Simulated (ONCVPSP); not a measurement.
**PBE ONCV dataset for silicon, fully relativistic all-electron reference.**

Input for ONCVPSP 4.0.1:

```
# ATOM AND REFERENCE CONFIGURATION
# atsym  z   nc   nv     iexc    psfile
  Si 14.00    3    2        4      upf
#
#   n    l    f
    1    0    2.00
    2    0    2.00
    2    1    6.00
    3    0    2.00
    3    1    2.00
#
# PSEUDOPOTENTIAL AND OPTIMIZATION
# lmax
    1
#
#   l,   rc,      ep,       ncon, nbas, qcut
    0    1.55    0.00    5   10    4.10
    1    1.60    0.00    3    6    4.10
#
# LOCAL POTENTIAL
# lloc, lpopt,  rc(5),   dvloc0
    4    5    1.15    1.00
#
# VANDERBILT-KLEINMAN-BYLANDER PROJECTORs
# l, nproj, debl
    0    2    1.30
    1    2    0.60
#
# MODEL CORE CHARGE
# icmod, fcfact, rcfact
    3    5.50    1.65
#
# LOG DERIVATIVE ANALYSIS
# epsh1, epsh2, depsh
   -2.00    5.00    0.02
#
# OUTPUT GRID
# rlmax, drl
    6.00    0.01
#
# TEST CONFIGURATIONS
# ncnf
    4
# nvcnf
#   n    l    f
    2
    3    0    2.00
    3    1    1.00
#
    2
    3    0    2.00
    3    1    0.00
#
    2
    3    0    1.00
    3    1    0.00
#
    2
    3    0    0.00
    3    1    4.00
#
```

Command:

```bash
oncvpspr.x < Si.dat > Si.out
```

Output (shortened: citation, most of the input echo, consistency checks and plot data are left out):

```
ONCVPSP  (Optimized Norm-Conservinng Vanderbilt PSeudopotential)
relativistic version 4.0.1

#   n    l    f        energy (Ha)
    1    0    2.00    -6.5627098D+01
    2    0    2.00    -5.1260915D+00
    2    1    6.00    -3.5033292D+00    -3.5271133D+00
    3    0    2.00    -3.9734902D-01
    3    1    2.00    -1.4958936D-01    -1.5074839D-01

Reference configufation results
  iterations    26
  all-electron total energy (Ha)   -2.89837216D+02

Begin loop to  construct optimized pseudo wave functions
and semi-local pseudopoentials for all angular momenta

   Wellstate for l =  0  n =  4 kap= -1
     eigenvalue =   0.9027
     asymptotic potential =   1.4027
     half-point radius =  3.3180

Calculating optimized projector #   1

 for l=   0

    Fraction of norm inside rc  0.240867
    Optimizing pswf for qcut=   4.11 a_B^-1,  ecut=   8.45 Ha
    Residual kinetic energy error=  4.62D-04 Ha

    Energy error per electron        Cutoff
         Ha          eV             Ha
         0.01000     0.27211        4.91
         0.00100     0.02721        7.54
         0.00010     0.00272       28.53
         0.00001     0.00027      114.62

Calculating optimized projector #   2

 for l=   0

    Fraction of norm inside rc  0.171135
    Optimizing pswf for qcut=   4.11 a_B^-1,  ecut=   8.45 Ha
    Residual kinetic energy error=  5.83D-03 Ha

    Energy error per electron        Cutoff
         Ha          eV             Ha
         0.01000     0.27211        6.80
         0.00100     0.02721       64.48
         0.00010     0.00272      147.29
         0.00001     0.00027      164.06

   Wellstate for l =  1  n =  4 kap= -2
     eigenvalue =   0.4504
     asymptotic potential =   0.9504
     half-point radius =  5.5152

Calculating optimized projector #   1

 for l=   1

    Fraction of norm inside rc  0.140126
    Optimizing pswf for qcut=   4.09 a_B^-1,  ecut=   8.38 Ha
    Residual kinetic energy error=  5.51D-05 Ha

    Energy error per electron        Cutoff
         Ha          eV             Ha
         0.01000     0.27211        2.04
         0.00100     0.02721        3.10
         0.00010     0.00272        7.30
         0.00001     0.00027       29.23

Calculating optimized projector #   2

 for l=   1

    Fraction of norm inside rc  0.112539
    Optimizing pswf for qcut=   4.09 a_B^-1,  ecut=   8.38 Ha
    Residual kinetic energy error=  9.37D-04 Ha

    Energy error per electron        Cutoff
         Ha          eV             Ha
         0.01000     0.27211        2.49
         0.00100     0.02721        6.35
         0.00010     0.00272       54.24
         0.00001     0.00027       83.17

   Wellstate for l =  1  n =  4 kap=  1
     eigenvalue =   0.4493

Calculating optimized projector #   1

 for l=   1

    Fraction of norm inside rc  0.141787
    Optimizing pswf for qcut=   4.09 a_B^-1,  ecut=   8.38 Ha
    Residual kinetic energy error=  5.55D-05 Ha

    Energy error per electron        Cutoff
         Ha          eV             Ha
         0.01000     0.27211        2.05
         0.00100     0.02721        3.12
         0.00010     0.00272        7.32
         0.00001     0.00027       27.10

Calculating optimized projector #   2

 for l=   1

    Fraction of norm inside rc  0.113030
    Optimizing pswf for qcut=   4.09 a_B^-1,  ecut=   8.38 Ha
    Residual kinetic energy error=  8.86D-04 Ha

    Energy error per electron        Cutoff
         Ha          eV             Ha
         0.01000     0.27211        2.50
         0.00100     0.02721        4.49
         0.00010     0.00272       53.94
         0.00001     0.00027       82.76

Construct Vanderbilt / Kleinmman-Bylander projectors

B matrix Hermiticity error, ll=  0  kap= -1
   1   2    5.8693D-05

  Orthonormal projector coefficients  1.8834E+01  2.5547E+00

B matrix Hermiticity error, ll=  1  kap= -2
   1   2    1.3855D-05

  Orthonormal projector coefficients  1.4734E+01  1.3059E+00

B matrix Hermiticity error, ll=  1  kap=  1
   1   2    1.3937D-05

  Orthonormal projector coefficients  1.3865E+01  1.3027E+00

 Orthonormal scalar projector coefficients, l =  1
  1.4444E+01  1.3049E+00  3.6202E-04  1.4131E-05

 Orthonormal spin-orbit projector coefficients, l =  1
  5.9934E-01 -1.9354E-02  6.3706E-03 -5.2190E-03

Model core correction analysis
  based on d2Exc/dn_idn_j

d2excae - all-electron derivatives

   -3.118594D-02   -2.355506D-02
   -2.355593D-02   -2.224781D-02

d2excps - pseudofunction derivatives with no core correction

   -3.915607D-02   -2.943675D-02
   -2.943940D-02   -2.776196D-02

rms 2nd derivative error    6.386280E-03

rmatch, rhocmatch    1.1982    0.6676

Teter function model core charge with specified parameters

d2excps - pseudofunction derivatives with core correction

   -3.137926D-02   -2.558803D-02
   -2.558814D-02   -2.595871D-02

rms 2nd derivative error    2.348990E-03

Pseudoatom total energy   -3.808968

Diagnostic tests using Vanderbilt-Kleinman-Bylander pseudopotentials
  relativistic with J = L +/- 1/2 projectors

   l  kap   rcore       rmatch      e in        delta e    norm test   slope test

   0  -1   1.5589620   1.6062955  -0.3973490  -0.0000009   1.0000231   1.0000098
   0  -1   1.5589620   1.6062955   0.9026510   0.0000076   1.0001367   1.0001367

   1  -2   1.6062955   1.6550661  -0.1495894  -0.0000121   0.9999388   1.0000737
   1   1   1.6062955   1.6550661  -0.1507484  -0.0000054   0.9999531   1.0000905
   1  -2   1.6062955   1.6550661   0.4504106   0.0001869   0.9998922   0.9998922
   1   1   1.6062955   1.6550661   0.4494287   0.0001855   0.9998985   0.9998985

Diagnostic tests using Vanderbilt-Kleinman-Bylander pseudopotentials
  relativistic with scalar and spin-orbit non-local projectors

   l  kap   rcore       rmatch      e in        delta e    norm test   slope test

   0  -1   1.5589620   1.6062955  -0.3973490  -0.0000009   1.0000231   1.0000098
   0  -1   1.5589620   1.6062955   0.9026510   0.0000076   1.0001367   1.0001367

   1  -2   1.6062955   1.6550661  -0.1495894  -0.0000160   0.9999246   1.0001050
   1   1   1.6062955   1.6550661  -0.1507484  -0.0000093   0.9999390   1.0001225
   1  -2   1.6062955   1.6550661   0.4504106   0.0001661   0.9998880   0.9998880
   1   1   1.6062955   1.6550661   0.4494287   0.0001647   0.9998943   0.9998943

Ghost test for J = L + 1/2

 Testing for bound ghosts
   n   l    E NL Schr. Eq   E Basis Diag.   E Cutoff

   1   0       -0.397350       -0.381220    183.12

   2   1       -0.149601       -0.106562     58.88

 Testing for highly-localized positive-energy ghosts
       l    <radius>/rc     E Basis Diag.   E Cutoff

       0        0.943574        3.585988    183.12  WARNING - GHOST(+)

Ghost test for J = L - 1/2

 Testing for bound ghosts
   n   l    E NL Schr. Eq   E Basis Diag.   E Cutoff

   1   0       -0.397350       -0.381220    183.12

   2   1       -0.150754       -0.108178     58.88

 Testing for highly-localized positive-energy ghosts
       l    <radius>/rc     E Basis Diag.   E Cutoff

       0        0.943574        3.585988    183.12  WARNING - GHOST(+)

Test configuration 0

   n   l kap    f        eae           eps        diff
   1   0  -1  2.0000  -65.62709751
   2   0  -1  2.0000   -5.12609149
   2   1  -2  4.0000   -3.50332923
   2   1   1  2.0000   -3.52711329
   3   0  -1  2.0000   -0.39734902   -0.39734996   -9.42E-07
   3   1  -2  1.3333   -0.14958936   -0.14960149   -1.21E-05
   3   1   1  0.6667   -0.15074839   -0.15075375   -5.36E-06

    Total energies and differences
      AE_ref= -2.89837216E+02  AE_tst= -2.89837216E+02  dif=  0.00E+00
      PS_ref= -3.80896777E+00  PS_tst= -3.80896777E+00  dif= -5.33E-15
      PSP excitation error=  5.33E-15

Test configuration 1

   n   l kap    f        eae           eps        diff
   1   0  -1  2.0000  -65.98298020
   2   0  -1  2.0000   -5.47523860
   2   1  -2  4.0000   -3.85303760
   2   1   1  2.0000   -3.87685227
   3   0  -1  2.0000   -0.69947670   -0.69981711   -3.40E-04
   3   1  -2  0.6667   -0.42782761   -0.42805193   -2.24E-04
   3   1   1  0.3333   -0.42934024   -0.42955754   -2.17E-04

    Total energies and differences
      AE_ref= -2.89837216E+02  AE_tst= -2.89552774E+02  dif=  2.84E-01
      PS_ref= -3.80896777E+00  PS_tst= -3.52447883E+00  dif=  2.84E-01
      PSP excitation error= -4.65E-05

Test configuration 2

   n   l kap    f        eae           eps        diff
   1   0  -1  2.0000  -66.43206511
   2   0  -1  2.0000   -5.90895811
   2   1  -2  4.0000   -4.28790015
   2   1   1  2.0000   -4.31178615
   3   0  -1  2.0000   -1.04864809   -1.05187425   -3.23E-03
   3   1  -2  0.0000   -0.75284598   -0.75284598    0.00E+00
   3   1   1  0.0000   -0.75475754   -0.75475754    0.00E+00

    Total energies and differences
      AE_ref= -2.89837216E+02  AE_tst= -2.88965046E+02  dif=  8.72E-01
      PS_ref= -3.80896777E+00  PS_tst= -2.93554320E+00  dif=  8.73E-01
      PSP excitation error= -1.25E-03

Test configuration 3

   n   l kap    f        eae           eps        diff
   1   0  -1  2.0000  -67.01179767
   2   0  -1  2.0000   -6.46306274
   2   1  -2  4.0000   -4.84308655
   2   1   1  2.0000   -4.86710221
   3   0  -1  1.0000   -1.45111171   -1.46484910   -1.37E-02
   3   1  -2  0.0000   -1.13054848   -1.13054848    0.00E+00
   3   1   1  0.0000   -1.13294621   -1.13294621    0.00E+00

    Total energies and differences
      AE_ref= -2.89837216E+02  AE_tst= -2.87716617E+02  dif=  2.12E+00
      PS_ref= -3.80896777E+00  PS_tst= -1.67935121E+00  dif=  2.13E+00
      PSP excitation error= -9.02E-03

Test configuration 4

   n   l kap    f        eae           eps        diff
   1   0  -1  2.0000  -65.74835828
   2   0  -1  2.0000   -5.24375610
   2   1  -2  4.0000   -3.62014364
   2   1   1  2.0000   -3.64395758
   3   0  -1  0.0000   -0.44947436   -0.44947436    0.00E+00
   3   1  -2  2.6667   -0.19060500   -0.19088004   -2.75E-04
   3   1   1  1.3333   -0.19192453   -0.19220733   -2.83E-04

    Total energies and differences
      AE_ref= -2.89837216E+02  AE_tst= -2.89330876E+02  dif=  5.06E-01
      PS_ref= -3.80896777E+00  PS_tst= -3.30162979E+00  dif=  5.07E-01
      PSP excitation error= -9.97E-04
```

The run took about 7.4 s on one core of a shared server CPU.
